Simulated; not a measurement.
Reactions of CH6BBrOSi, SMILES `BO[SiH](C)Br`.

Computed with an electronic-structure code on PBE0-D4/def2-TZVP structures; ΔE is electronic, products minus reactants. CCSD(T)/CBS adds triple-zeta CCSD(T) − MP2 to the extrapolated MP2 energy (def2 sets, frozen cores). This one scheme is used for every species. Functionals use def2-TZVPP. Elements past krypton have def2 core potentials. For Br, Ge, Sn outer-core shells are correlated without core-valence functions, which leaves a few kJ/mol of doubt a bond. Scalar relativity is left out up to krypton. One conformer a species, not always the lowest.

```tsv
reaction	r2SCAN-D4 (eV)	PBE0-D4 (eV)	CCSD(T)/CBS(def2) (eV)
`BO[SiH](C)Br` + `CN(C)[SiH]` → `BO[SiH2]C` + `CN(C)[Si]Br`	-0.37	-0.36	-0.33
`BO[SiH](C)Br` + `CC(N)N` → `BO[SiH2]Br` + `CNC(C)N`	0.94	0.91	0.91
`BO[SiH](C)Br` + HCl → `BCl` + `C[SiH](O)Br`	0.39	0.39	0.43
`BO[SiH](C)Br` + `[CH3][GeH2][F]` → `C[SiH](C)Br` + `B[O][GeH2][F]`	0.50	0.50	0.53
`BO[SiH](C)Br` + `[CH3][SnH]([F])[SH]` → `C[S][SnH]([CH3])[F]` + `BO[SiH2]Br`	0.81	0.78	0.76
```

Largest T1 diagnostic: 0.015, for `CN(C)[SiH]`.

Wall times of runs on species here: PBE0-D4/def2-TZVP vibrational analysis (14 runs), 1.5 s to 4.3 min each. They ran on 2 to 4 threads of various AMD EPYC, Arm Neoverse and Intel Xeon processors (where recorded), plus one NVIDIA H100 GPU for one of the runs. Some shared hosts and GPUs; development build.
